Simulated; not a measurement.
Nudged elastic band run: CH₈AsBO

input.yaml

```yaml
crystal:
  periodic: [false, false, false]
  atoms:
    - { symbol: B, position_ang: [-0.371491, -0.025619, 1.457283] }
    - { symbol: O, position_ang: [0.200409, -1.070814, 0.822698] }
    - { symbol: C, position_ang: [-0.41069, -1.735786, -0.273862] }
    - { symbol: H, position_ang: [-1.477462, 0.376507, 1.120197] }
    - { symbol: H, position_ang: [0.263085, 0.462541, 2.373741] }
    - { symbol: H, position_ang: [0.767129, 2.401656, 0.251102] }
    - { symbol: As, position_ang: [1.113049, 2.46593, -1.248157] }
    - { symbol: H, position_ang: [-1.416123, -1.319058, -0.49959] }
    - { symbol: H, position_ang: [-0.504205, -2.815637, -0.03755] }
    - { symbol: H, position_ang: [0.237189, -1.630494, -1.168713] }
    - { symbol: H, position_ang: [1.820927, 1.099163, -1.176496] }
    - { symbol: H, position_ang: [-0.221917, 1.79161, -1.620653] }
basis:
  gaussian: { orbitals: def2-SVP }
hamiltonian:
  xc: pbe
neb:
  order_check: false
  images: 2
  f_tol: 0.05
  max_iterations: 60
  climbing: false
  final_atoms:
    - { symbol: B, position_ang: [-0.30032685, 0.83422938, 0.93016659] }
    - { symbol: O, position_ang: [0.33947158, -0.65844194, 0.61371707] }
    - { symbol: C, position_ang: [-0.38567067, -1.51151155, -0.30410782] }
    - { symbol: H, position_ang: [-1.51102038, 0.6609943, 0.92051462] }
    - { symbol: H, position_ang: [0.17732214, 1.12937569, 2.01626946] }
    - { symbol: H, position_ang: [1.22339581, -0.45290711, 0.23685618] }
    - { symbol: As, position_ang: [0.35042813, 2.17075179, -0.53609901] }
    - { symbol: H, position_ang: [-1.34844889, -1.74301734, 0.18260724] }
    - { symbol: H, position_ang: [0.19528052, -2.44040901, -0.46025052] }
    - { symbol: H, position_ang: [-0.56601325, -0.98705614, -1.26448236] }
    - { symbol: H, position_ang: [1.82208436, 1.67517041, -0.55096351] }
    - { symbol: H, position_ang: [0.00339751, 1.32282053, -1.78422795] }
  initial_path:
    images:
      - { positions_ang: [[-0.371491, -0.025619, 1.457283], [0.200409, -1.070814, 0.822698], [-0.41069, -1.735786, -0.273862], [-1.477462, 0.376507, 1.120197], [0.263085, 0.462541, 2.373741], [0.767129, 2.401656, 0.251102], [1.113049, 2.46593, -1.248157], [-1.416123, -1.319058, -0.49959], [-0.504205, -2.815637, -0.03755], [0.237189, -1.630494, -1.168713], [1.820927, 1.099163, -1.176496], [-0.221917, 1.79161, -1.620653]] }
      - { positions_ang: [[-0.30039261, 0.46410173, 1.20356351], [0.33072047, -0.92358462, 0.69716977], [-0.39306181, -1.6387521, -0.26563336], [-1.43705055, 0.60634991, 0.94264972], [0.17320767, 0.77576917, 2.2295053], [0.70686798, 1.00536997, 0.19695307], [0.87285335, 2.27044058, -0.74107267], [-1.40343526, -1.59374108, -0.08290672], [-0.10553365, -2.64859928, -0.26426347], [-0.22101298, -1.28372504, -1.22004569], [1.88479879, 1.25317456, -1.04209567], [-0.1080614, 1.71319521, -1.65382377]] }
      - { positions_ang: [[-0.27667123, 0.75071785, 1.02785804], [0.37707467, -0.78612727, 0.62750946], [-0.38472203, -1.56399395, -0.2757153], [-1.44823668, 0.70117901, 0.87608893], [0.14462005, 0.9980474, 2.11034812], [0.85895692, 0.05384894, 0.19220446], [0.61864639, 2.17204784, -0.50372001], [-1.38087723, -1.73506086, 0.14449236], [0.12762819, -2.52352329, -0.40516364], [-0.48874706, -1.06924576, -1.25196881], [1.88518458, 1.44517703, -0.83358484], [-0.03295657, 1.55693206, -1.70834876]] }
      - { positions_ang: [[-0.30032685, 0.83422938, 0.93016659], [0.33947158, -0.65844194, 0.61371707], [-0.38567067, -1.51151155, -0.30410782], [-1.51102038, 0.6609943, 0.92051462], [0.17732214, 1.12937569, 2.01626946], [1.22339581, -0.45290711, 0.23685618], [0.35042813, 2.17075179, -0.53609901], [-1.34844889, -1.74301734, 0.18260724], [0.19528052, -2.44040901, -0.46025052], [-0.56601325, -0.98705614, -1.26448236], [1.82208436, 1.67517041, -0.55096351], [0.00339751, 1.32282053, -1.78422795]] }
```

Launched with:

```bash
$ dft run input.yaml --threads 2 --pin off --max-ram 3072MiB --backend cpu --events-out ev --progress --plain --runs-dir out
```

Output, in part (warnings, iteration lines, the closing report on the highest movable image, with atoms numbered from 0):

```
NEB end point (image 0): max|allowed force component| = 1.453e-2 eV/Å (the criterion of neb.relax_end_points is 1.000e-2)
NEB end point (image 3): max|allowed force component| = 5.602e-3 eV/Å (the criterion of neb.relax_end_points is 1.000e-2)
NEB iter   1: max|band force component| = 5.104e0 eV/Å  barrier→ = 1.7700 eV  barrier← = 1.1715 eV  Δτ_max = 0.2000 Å  (108 SCF iters)
NEB iter   2: max|band force component| = 3.345e0 eV/Å  barrier→ = 1.4029 eV  barrier← = 0.8044 eV  Δτ_max = 0.2000 Å  (64 SCF iters)
NEB iter   3: max|band force component| = 4.929e0 eV/Å  barrier→ = 1.3901 eV  barrier← = 0.7916 eV  Δτ_max = 0.0997 Å  (64 SCF iters)
NEB iter   4: max|band force component| = 1.274e0 eV/Å  barrier→ = 1.2890 eV  barrier← = 0.6905 eV  Δτ_max = 0.1958 Å  (59 SCF iters)
NEB iter   5: max|band force component| = 8.842e-1 eV/Å  barrier→ = 1.0634 eV  barrier← = 0.4649 eV  Δτ_max = 0.1971 Å  (61 SCF iters)
NEB iter   6: max|band force component| = 1.390e0 eV/Å  barrier→ = 0.8877 eV  barrier← = 0.2892 eV  Δτ_max = 0.0990 Å  (61 SCF iters)
NEB iter   7: max|band force component| = 4.621e-1 eV/Å  barrier→ = 0.7662 eV  barrier← = 0.1677 eV  Δτ_max = 0.1895 Å  (56 SCF iters)
NEB iter   8: max|band force component| = 5.258e-1 eV/Å  barrier→ = 0.7499 eV  barrier← = 0.1514 eV  Δτ_max = 0.0998 Å  (56 SCF iters)
NEB iter   9: max|band force component| = 2.309e-1 eV/Å  barrier→ = 0.7161 eV  barrier← = 0.1176 eV  Δτ_max = 0.1972 Å  (57 SCF iters)
NEB iter  10: max|band force component| = 1.842e-1 eV/Å  barrier→ = 0.7048 eV  barrier← = 0.1063 eV  Δτ_max = 0.1962 Å  (56 SCF iters)
NEB iter  11: max|band force component| = 1.993e-1 eV/Å  barrier→ = 0.6829 eV  barrier← = 0.0844 eV  Δτ_max = 0.0988 Å  (56 SCF iters)
NEB iter  12: max|band force component| = 2.040e-1 eV/Å  barrier→ = 0.6738 eV  barrier← = 0.0753 eV  Δτ_max = 0.0497 Å  (56 SCF iters)
NEB iter  13: max|band force component| = 1.694e-1 eV/Å  barrier→ = 0.6676 eV  barrier← = 0.0691 eV  Δτ_max = 0.0498 Å  (56 SCF iters)
NEB iter  14: max|band force component| = 9.546e-2 eV/Å  barrier→ = 0.6614 eV  barrier← = 0.0629 eV  Δτ_max = 0.0497 Å  (57 SCF iters)
NEB iter  15: max|band force component| = 1.124e-1 eV/Å  barrier→ = 0.6563 eV  barrier← = 0.0578 eV  Δτ_max = 0.0250 Å  (57 SCF iters)
NEB iter  16: max|band force component| = 8.416e-2 eV/Å  barrier→ = 0.6534 eV  barrier← = 0.0549 eV  Δτ_max = 0.0250 Å  (57 SCF iters)
NEB iter  17: max|band force component| = 6.415e-2 eV/Å  barrier→ = 0.6510 eV  barrier← = 0.0525 eV  Δτ_max = 0.0250 Å  (58 SCF iters)
NEB iter  18: max|band force component| = 3.850e-2 eV/Å  barrier→ = 0.6489 eV  barrier← = 0.0504 eV  Δτ_max = 0.0000 Å  (111 SCF iters)
Total energy: -64706.65054821 eV, -2377.9255479038 hartree
Atom 0 at    -0.147944     0.716407     1.040152 Å, force    -0.035489    -0.009953    -0.006835 eV/Å
Atom 1 at     0.510241    -0.631883     0.315536 Å, force    -0.012325     0.011243    -0.042506 eV/Å
Atom 2 at    -0.388602    -1.561809    -0.340071 Å, force     0.017224     0.002555     0.003366 eV/Å
Atom 3 at    -1.340836     0.472855     1.163180 Å, force     0.018198    -0.012854     0.011504 eV/Å
Atom 4 at     0.473522     0.855292     2.081938 Å, force     0.007048    -0.002473    -0.002062 eV/Å
Atom 5 at     1.090444    -0.205213    -0.355430 Å, force     0.000439    -0.006937    -0.005999 eV/Å
Atom 6 at     0.226338     2.296515    -0.278719 Å, force     0.020864     0.000034     0.021248 eV/Å
Atom 7 at    -1.293744    -1.036783    -0.700173 Å, force     0.008496     0.043801    -0.045223 eV/Å
Atom 8 at    -0.670006    -2.326232     0.404540 Å, force    -0.031363     0.004505     0.052749 eV/Å
Atom 9 at     0.141917    -2.042473    -1.182242 Å, force     0.029313    -0.045426     0.005031 eV/Å
Atom 10 at     1.687578     1.857992    -0.581280 Å, force    -0.016037     0.019260    -0.016198 eV/Å
Atom 11 at    -0.289007     1.605330    -1.567430 Å, force    -0.006368    -0.003756     0.024926 eV/Å
Dipole moment:     0.078770    -0.876088    -0.455639 e Å
```

It converged. No image climbed, so the highest image needn't sit at the top of the path. A band with more images between the same ends climbed to 1.31 eV, so this one has probably stepped over the top. So few images can step over the top or miss a turn of the path. The orbitals stay closed-shell, which can raise the energy where a bond breaks towards radicals; this wasn't checked here.

Final band (atoms are numbered from 1 in the order of the input):

```json
{"image": "0", "path coordinate (Å)": "0.00", "energy (eV)": "0.00", "H6–As7 (Å)": "1.54", "B1–As7 (Å)": "3.97", "O2–H6 (Å)": "3.56"}
{"image": "1", "path coordinate (Å)": "2.36", "energy (eV)": "0.06", "H6–As7 (Å)": "1.54", "B1–As7 (Å)": "3.36", "O2–H6 (Å)": "2.58"}
{"image": "2", "path coordinate (Å)": "4.72", "energy (eV)": "0.65", "H6–As7 (Å)": "2.65", "B1–As7 (Å)": "2.09", "O2–H6 (Å)": "0.98"}
{"image": "3", "path coordinate (Å)": "7.08", "energy (eV)": "0.60", "H6–As7 (Å)": "2.87", "B1–As7 (Å)": "2.09", "O2–H6 (Å)": "0.98"}
```

Time of the run: 86 s on 2 threads of Arm Neoverse V1 (shared host), peak memory 0.15 GiB.
